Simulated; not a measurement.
All-electron atom: Sc III in [Ne] 3s2 3p4 3d3 (not the ground configuration).

Calculated with a radial shooting solver on a logarithmic mesh with Libxc functionals: scalar-relativistic Kohn-Sham, HCTH/407, spin-polarised, spherical densities, finite nucleus; open shells are filled with parallel spins first; Fermi nuclear charge, rms radius 3.5459 fm.

Energy parts (eV):
| part | energy |
|---|---|
| total | -20726.273 |
| kinetic | 20878.881 |
| electron-nucleus | -48889.893 |
| Hartree | 8346.226 |
| exchange-correlation | -1061.488 |

Orbitals (lengths in bohr, moments of r in powers of bohr; <r^-3> diverges for s and p1/2; r(90%) holds 90 % of the orbital's charge):
| orbital | occ. | eigenvalue (eV) | <r^-3> | <r^2> | r(90%) | <r> |
|---|---|---|---|---|---|---|
| 1s up | 1 | -4419.426 | - | 0.007185 | 0.131 | 0.07309 |
| 1s down | 1 | -4418.725 | - | 0.007183 | 0.131 | 0.07308 |
| 2s up | 1 | -496.4630 | - | 0.1393 | 0.534 | 0.3430 |
| 2s down | 1 | -495.0654 | - | 0.1384 | 0.531 | 0.3421 |
| 2p up | 3 | -411.4527 | 225.0 | 0.1163 | 0.505 | 0.3068 |
| 2p down | 3 | -409.8992 | 225.6 | 0.1154 | 0.503 | 0.3058 |
| 3s up | 1 | -76.1458 | - | 1.288 | 1.58 | 1.059 |
| 3s down | 1 | -68.8318 | - | 1.340 | 1.61 | 1.076 |
| 3p up | 3 | -54.4451 | 25.98 | 1.503 | 1.73 | 1.134 |
| 3p down | 1 | -47.5438 | 24.39 | 1.642 | 1.83 | 1.178 |
| 3d up | 3 | -22.1005 | 1.933 | 2.444 | 2.32 | 1.402 |

The highest occupied level is 3d up at -22.101 eV. The spin density at the nucleus is -0.425 e/bohr^3 (1s -0.844, 2s -0.909, 3s 1.328). The density falls to 0.001 e/bohr^3 at r = 3.20 bohr. Summed over all electrons, <r^2> = 17.10 bohr^2, which gives a Langevin (diamagnetic) susceptibility term of -13.5 x 10^-6 cm^3/mol.

Empty levels of this run are not shown, since the potential may be unsettled where no density lies.

Cost: the calculation behind this needed 0.41 s of wall time on one thread (processor not recorded).
